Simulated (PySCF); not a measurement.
Computed with PBE-D3(BJ)/def2-TZVP // PBE-D3(BJ)/def2-SVP (PySCF). All species are isolated molecules in the gas phase. Delta-SCF ions had no search for a lower state. Excitations are Tamm–Dancoff values on a coarser integration grid. The basis has no diffuse functions, so Rydberg states are missing or too high.

Reference species (SMILES): `c1ccc2cocc2c1` (neutral, multiplicity 1).

```yaml
dipole_moment: 0.22 D
T1 excitation (TDA): 2.24 eV
S1 excitation (TDA): 3.70 eV
vertical ionisation energy (Delta-SCF): 7.46 eV
```

Changed species: `O=S1C=c2c(=C1)cccc2` (E = S(=O); the reference has E = O).

### Question
Give the shifts of the dipole moment, T1 excitation (TDA), S1 excitation (TDA) and vertical ionisation energy (Delta-SCF).

### Answer
the dipole moment increases by 3.02 D, to 3.24 D; the T1 excitation (TDA) falls by 0.51 eV, to 1.73 eV; the S1 excitation (TDA) drops by 0.98 eV, to 2.72 eV; the vertical ionisation energy (Delta-SCF) goes up by 0.38 eV, to 7.84 eV.
